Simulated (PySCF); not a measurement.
**Computed vibrations of [Sm(Cp)]+**

[Sm(Cp)]+ (singlet in the valence; each metal's 4f electrons, 6 of them, lie in its core potential, out of spins and levels). PySCF 2.14.0, RKS PBE0, Sm lcecp-0-SVP with ECP52, C def2-SVP, H def2-SVP; non-relativistic Hamiltonian with scalar-relativistic core potentials where named; density fitting; no spin-orbit coupling. Central differences of gradients.

```xyz
11

Sm    0.0000    0.0000   -0.7310
C     1.2070    0.0000    1.7028
C     0.3730    1.1479    1.7028
C    -0.9765    0.7094    1.7028
C    -0.9765   -0.7094    1.7028
C     0.3730   -1.1479    1.7028
H     2.2974    0.0000    1.7648
H     0.7099    2.1849    1.7648
H    -1.8586    1.3504    1.7648
H    -1.8586   -1.3504    1.7648
H     0.7099   -2.1849    1.7648
```

Run from Python with OMP_NUM_THREADS=2. Where DIIS fails, smearing, a level shift and second-order steps follow.
It took 66 s on 2 threads of Arm Neoverse V2, on a shared host.

Question: What are the harmonic wavenumbers and infrared intensities?

Answer: Modes are labelled in C5v; negative numbers are unstable modes, those under 60 cm⁻¹ near the noise; a finer grid moves soft modes by up to 10 cm⁻¹.
```json
{"cm⁻¹": "241", "km/mol": "0.0", "symmetry": "e1"}
{"cm⁻¹": "241", "km/mol": "0.0", "symmetry": "e1"}
{"cm⁻¹": "268", "km/mol": "17.7", "symmetry": "a1"}
{"cm⁻¹": "614", "km/mol": "0.0", "symmetry": "e2"}
{"cm⁻¹": "614", "km/mol": "0.0", "symmetry": "e2"}
{"cm⁻¹": "804", "km/mol": "159.3", "symmetry": "a1"}
{"cm⁻¹": "814", "km/mol": "5.6", "symmetry": "e1"}
{"cm⁻¹": "814", "km/mol": "5.6", "symmetry": "e1"}
{"cm⁻¹": "846", "km/mol": "0.0", "symmetry": "e2"}
{"cm⁻¹": "846", "km/mol": "0.0", "symmetry": "e2"}
{"cm⁻¹": "912", "km/mol": "0.0", "symmetry": "e2"}
{"cm⁻¹": "912", "km/mol": "0.0", "symmetry": "e2"}
{"cm⁻¹": "1031", "km/mol": "25.7", "symmetry": "e1"}
{"cm⁻¹": "1031", "km/mol": "25.7", "symmetry": "e1"}
{"cm⁻¹": "1072", "km/mol": "0.0", "symmetry": "e2"}
{"cm⁻¹": "1072", "km/mol": "0.0", "symmetry": "e2"}
{"cm⁻¹": "1160", "km/mol": "2.9", "symmetry": "a1"}
{"cm⁻¹": "1272", "km/mol": "0.0", "symmetry": "a2"}
{"cm⁻¹": "1431", "km/mol": "0.0", "symmetry": "e2"}
{"cm⁻¹": "1431", "km/mol": "0.0", "symmetry": "e2"}
{"cm⁻¹": "1479", "km/mol": "2.4", "symmetry": "e1"}
{"cm⁻¹": "1479", "km/mol": "2.4", "symmetry": "e1"}
{"cm⁻¹": "3230", "km/mol": "0.0", "symmetry": "e2"}
{"cm⁻¹": "3230", "km/mol": "0.0", "symmetry": "e2"}
{"cm⁻¹": "3244", "km/mol": "3.6", "symmetry": "e1"}
{"cm⁻¹": "3244", "km/mol": "3.6", "symmetry": "e1"}
{"cm⁻¹": "3255", "km/mol": "0.5", "symmetry": "a1"}
```

Question: Is this a minimum?

Answer: Yes. Ideal gas at 298.15 K and 1 bar: S = 327.3 J/(mol K), Cp = 89.2 J/(mol K), H − H(0 K) = 16.2 kJ/mol (rigid rotor, harmonic modes, spin degeneracy alone, that of the 4f electrons in the core included).

An lcecp potential fixes the number of 4f electrons, so in runs with it no electron can move into or out of that shell.
